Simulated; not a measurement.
System: trihydroxy(methyl)silane, CH6O3Si, charge 0, multiplicity 1. SMILES: C[Si](O)(O)O

Atoms: Si1, C2, O3, O4, O5, H6, H7, H8, H9, H10, H11. Bonds: Si1-C2, Si1-O3, Si1-O4, Si1-O5, C2-H6, C2-H7, C2-H8, O3-H9, O4-H10, O5-H11.

Optimised bond lengths (Å) and angles (degrees) at several levels: HF/def2-TZVP with the program; PBE/def2-TZVP with the program; r2SCAN/def2-TZVP with the program; PBE0/def2-TZVP with the program; wB97X-V/def2-TZVP with the program.

```json
[
 {"coordinate": "Si1-C2", "HF/def2-TZVP": "1.854", "PBE/def2-TZVP": "…", "r2SCAN/def2-TZVP": "1.847", "PBE0/def2-TZVP": "1.848", "wB97X-V/def2-TZVP": "1.850"},
 {"coordinate": "Si1-O3", "HF/def2-TZVP": "1.622", "PBE/def2-TZVP": "…", "r2SCAN/def2-TZVP": "1.641", "PBE0/def2-TZVP": "1.639", "wB97X-V/def2-TZVP": "1.642"},
 {"coordinate": "Si1-O4", "HF/def2-TZVP": "1.630", "PBE/def2-TZVP": "…", "r2SCAN/def2-TZVP": "1.650", "PBE0/def2-TZVP": "1.648", "wB97X-V/def2-TZVP": "1.651"},
 {"coordinate": "Si1-O5", "HF/def2-TZVP": "1.621", "PBE/def2-TZVP": "…", "r2SCAN/def2-TZVP": "1.639", "PBE0/def2-TZVP": "1.638", "wB97X-V/def2-TZVP": "1.641"},
 {"coordinate": "C2-H6", "HF/def2-TZVP": "1.085", "PBE/def2-TZVP": "…", "r2SCAN/def2-TZVP": "1.092", "PBE0/def2-TZVP": "1.092", "wB97X-V/def2-TZVP": "1.094"},
 {"coordinate": "C2-H8", "HF/def2-TZVP": "1.086", "PBE/def2-TZVP": "…", "r2SCAN/def2-TZVP": "1.093", "PBE0/def2-TZVP": "1.093", "wB97X-V/def2-TZVP": "1.094"},
 {"coordinate": "O3-H9", "HF/def2-TZVP": "0.940", "PBE/def2-TZVP": "…", "r2SCAN/def2-TZVP": "0.961", "PBE0/def2-TZVP": "0.958", "wB97X-V/def2-TZVP": "0.960"},
 {"coordinate": "O5-H11", "HF/def2-TZVP": "0.940", "PBE/def2-TZVP": "…", "r2SCAN/def2-TZVP": "0.962", "PBE0/def2-TZVP": "0.959", "wB97X-V/def2-TZVP": "0.960"},
 {"coordinate": "C2-Si1-O3", "HF/def2-TZVP": "112.8", "PBE/def2-TZVP": "113.0", "r2SCAN/def2-TZVP": "113.3", "PBE0/def2-TZVP": "113.0", "wB97X-V/def2-TZVP": "112.9"},
 {"coordinate": "C2-Si1-O4", "HF/def2-TZVP": "112.0", "PBE/def2-TZVP": "…", "r2SCAN/def2-TZVP": "112.4", "PBE0/def2-TZVP": "112.5", "wB97X-V/def2-TZVP": "112.5"},
 {"coordinate": "C2-Si1-O5", "HF/def2-TZVP": "106.4", "PBE/def2-TZVP": "…", "r2SCAN/def2-TZVP": "105.4", "PBE0/def2-TZVP": "105.6", "wB97X-V/def2-TZVP": "105.7"},
 {"coordinate": "O3-Si1-O4", "HF/def2-TZVP": "104.5", "PBE/def2-TZVP": "…", "r2SCAN/def2-TZVP": "103.8", "PBE0/def2-TZVP": "103.8", "wB97X-V/def2-TZVP": "103.9"},
 {"coordinate": "O3-Si1-O5", "HF/def2-TZVP": "109.3", "PBE/def2-TZVP": "109.3", "r2SCAN/def2-TZVP": "109.0", "PBE0/def2-TZVP": "109.3", "wB97X-V/def2-TZVP": "109.5"}
]
```

Question: Complete the blanks.

Answer: 
- Si1-C2, PBE/def2-TZVP: 1.859
- Si1-O3, PBE/def2-TZVP: 1.657
- Si1-O4, PBE/def2-TZVP: 1.667
- Si1-O5, PBE/def2-TZVP: 1.656
- C2-H6, PBE/def2-TZVP: 1.099
- C2-H8, PBE/def2-TZVP: 1.100
- O3-H9, PBE/def2-TZVP: 0.969
- O5-H11, PBE/def2-TZVP: 0.970
- C2-Si1-O4, PBE/def2-TZVP: 112.8
- C2-Si1-O5, PBE/def2-TZVP: 105.2
- O3-Si1-O4, PBE/def2-TZVP: 103.6
